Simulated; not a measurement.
Task: All-electron atom: Fr+ in [Xe] 4f14 5d9 6s2 6p6 5f1 (not the ground configuration). All-electron calculation, scalar-relativistic Kohn-Sham, exchange-only B88, spin-polarised, spherical densities, finite nucleus; open shells are filled with parallel spins first (spin-orbit coupling, left out, can overturn this in heavy ions); Fermi nuclear charge, rms radius 5.6951 fm. Program: a radial shooting solver on a logarithmic mesh with Libxc functionals. Some entries of the table are withheld. Estimate them.

orbital,occ.,eigenvalue (hartree),<1/r> (bohr^-1),<r> (bohr)
1s up,1,-3723.943,111.3,0.01480
1s down,1,-3723.943,111.3,0.01480
2s up,1,-681.8258,26.21,0.06222
2s down,1,-681.8199,26.21,0.06222
2p up,3,-576.7554,22.50,0.05718
2p down,3,-576.7504,22.50,0.05718
3s up,1,-168.6197,9.697,0.1605
3s down,1,-168.6168,9.697,0.1605
3p up,3,-138.9921,8.640,0.1635
3p down,3,-138.9888,8.640,0.1635
3d up,5,-110.9860,8.065,0.1484
3d down,5,-110.9812,8.065,0.1484
4s up,1,-41.21347,4.208,0.3502
4s down,1,-41.20735,4.208,0.3502
4p up,3,-31.51019,3.748,0.3751
4p down,3,-31.50447,3.748,0.3751
4d up,5,-20.97650,3.381,0.3913
4d down,5,-20.96984,3.381,0.3913
4f up,7,-9.54042,3.020,0.3970
4f down,7,-9.53258,3.021,0.3968
5s up,1,-8.69061,1.846,0.7481
5s down,1,-8.65785,1.848,0.7475
5p up,3,-5.80852,1.597,0.8434
5p down,3,-5.77040,1.598,0.8430
5d up,5,-2.61739,1.290,1.020
5d down,4,-2.57759,1.289,1.021
6s up,1,-1.42190,0.7634,1.709
6s down,1,-1.40138,0.7599,1.715
6p up,3,-0.77567,0.6013,2.133
6p down,3,-0.76040,0.5997,2.135
7s up,0,-0.27893,0.2793,4.481
7s down,0,-0.25220,0.2876,4.365
6d up,0,-0.21775,0.3357,(1)
6d down,0,-0.19706,0.3482,(2)
7p up,0,-0.17772,0.2051,6.025
5f up,1,(3),0.3232,5.357
6f up,0,-0.05009,0.1968,11.45

Result: 
(1) 6d up <r> (bohr): 3.791
(2) 6d down <r> (bohr): 3.638
(3) 5f up eigenvalue (hartree): -0.08391

The run behind this took 0.55 s of wall time on one thread (processor not recorded).
